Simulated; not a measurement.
Reaction (substitution at a C–C bond): `C=C[CH2][Al]([F])[F]` + `OBS` → `C=CSBO` + `[CH3][Al]([F])[F]`

Program: an electronic-structure code. Geometries: PBE0-D4/def2-TZVP. ΔE: electronic, gas phase. CCSD(T)/CBS is the MP2 limit (def2-TZVPP, def2-QZVPP) plus CCSD(T) − MP2 in def2-TZVPP, frozen cores. Each species was taken in one conformer, which may not be the lowest.

`C=C[CH2][Al]([F])[F]`:

Cartesian coordinates in Å:
```
C 0.268 1.168 0.902
C -0.732 0.417 0.414
C -0.659 -1.054 0.174
Al 0.663 -0.567 -1.155
F 0.242 -0.014 -2.646
F 2.267 -0.753 -0.834
H 0.187 2.247 0.945
H 1.173 0.724 1.310
H -1.606 0.931 0.018
H -1.605 -1.497 -0.121
H -0.198 -1.603 0.996
```

`OBS`:

```xyz
6

O    -1.166   -0.925   -0.127
B    -0.213   -0.082    0.328
S     1.045    0.608   -0.780
H    -1.123   -1.124   -1.067
H    -0.221    0.198    1.488
H     1.679    1.326    0.158
```

`C=CSBO`:

Cartesian coordinates in Å:
```
C -1.572 -0.429 0.284
C -0.803 0.061 1.247
S 0.873 0.587 1.207
B 1.555 0.383 -0.442
O 0.869 -0.107 -1.503
H -2.597 -0.697 0.515
H -1.225 -0.574 -0.728
H -1.203 0.188 2.250
H 2.700 0.727 -0.530
H 1.403 -0.140 -2.300
```

`[CH3][Al]([F])[F]`:

Cartesian coordinates in Å:
```
C -0.651 0.038 -0.629
Al 0.722 -0.041 0.719
F 2.310 -0.189 0.321
F 0.383 0.034 2.326
H -1.645 0.138 -0.190
H -0.483 0.885 -1.301
H -0.636 -0.864 -1.247
```

```json
{"species": "`C=C[CH2][Al]([F])[F]`", "MP2/def2-TZVPP energy (Eh)": "-558.66931"}
{"species": "`OBS`", "MP2/def2-TZVPP energy (Eh)": "-499.47985"}
{"species": "`C=CSBO`", "MP2/def2-TZVPP energy (Eh)": "-576.69395"}
{"species": "`[CH3][Al]([F])[F]`", "MP2/def2-TZVPP energy (Eh)": "-481.45352"}
```

Problem. Work out ΔE.

Solution. ΔE = (-576.69395) + (-481.45352) − (-558.66931) − (-499.47985) = 0.00169 Eh = +4.4 kJ/mol. CCSD(T)/CBS gives +2.9 kJ/mol.

Largest T1 diagnostic among the species: 0.014.

From PBE to PBE0 (25 % exact exchange), in def2-TZVPP and without D4, ΔE moves by +4.8 kJ/mol.

Wall times of runs on species here (6 to 11 atoms): PBE0-D4/def2-TZVPP single point (4 runs), 0.85 to 2.9 s each; MP2/def2-QZVPP single point (4 runs), 4.2 to 23 s each; PBE0-D4/def2-TZVP relaxation (4 runs), 6 to 45 s each; PBE0-D4/def2-TZVP vibrational analysis (3 runs), 20 s to 2.7 min each; CCSD(T)/def2-TZVPP single point (4 runs), 6 s to 3.5 min each. They ran on 2 to 4 threads of Arm Neoverse V1 or Arm Neoverse V2 (where recorded). Some hosts were shared, and the program was a development build.
